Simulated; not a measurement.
Consider the formal exchange of groups at the Si–F bond: `CC(C)(C)C[Si](F)(F)F` + CH₄ → `CC(C)(C)C[Si](C)(F)F` + H–F.

Program: an electronic-structure code. Geometries: PBE0-D4/def2-TZVP. ΔE: electronic, gas phase. CBS: MP2 limit from def2 TZ/QZ plus the TZ coupled-cluster correction, frozen cores. This one scheme is used for every species. Functionals use def2-TZVPP. B3LYP here is the variant with VWN-RPA as its local correlation; programs differ in this. One conformer a species, not always the lowest.

CCSD(T)/CBS gives +154.2 kJ/mol.

(1) Another level gave +165.8 kJ/mol. Which?
A. PBE0-D4/def2-TZVPP
B. RPA@PBE/def2-TZVPP
C. r2SCAN-D4/def2-TZVPP
D. B3LYP/def2-TZVPP

Largest T1 diagnostic among the species: 0.010.

Results:

(1) D. B3LYP 165.8, RPA@PBE/def2-TZVPP 155.1, r2SCAN-D4 161.3, PBE0-D4 148.3 kJ/mol.

From BLYP to BHLYP (50 % exact exchange), in def2-TZVPP and without D4, ΔE moves by +5.3 kJ/mol. Leaving LDA and LC-ωPBE aside and taking each functional with its dispersion term where it has one, the values, not all of them listed here, spread over 25.9 kJ/mol, from revPBE-D4 to B97M-V. LDA lies −3.2 kJ/mol from PBE without D4.

CCSD(T)/CBS has its own doubt, a few kJ/mol and more with outer-core shells, so smaller differences from it don't rank the levels.

Wall times of runs on species here (2 to 23 atoms): PBE0-D4/def2-TZVPP single point (4 runs), 0.15 to 13 s each on 2 to 6 threads, plus one NVIDIA H100 GPU for 2 of the runs; CCSD(T)/def2-TZVPP single point (4 runs), 0.25 to 42 s each on 2 to 6 threads, plus one NVIDIA H100 GPU for 2 of the runs. The processor was AMD EPYC 7R13 (where recorded). Some hosts and some GPUs were shared, and the program was a development build.
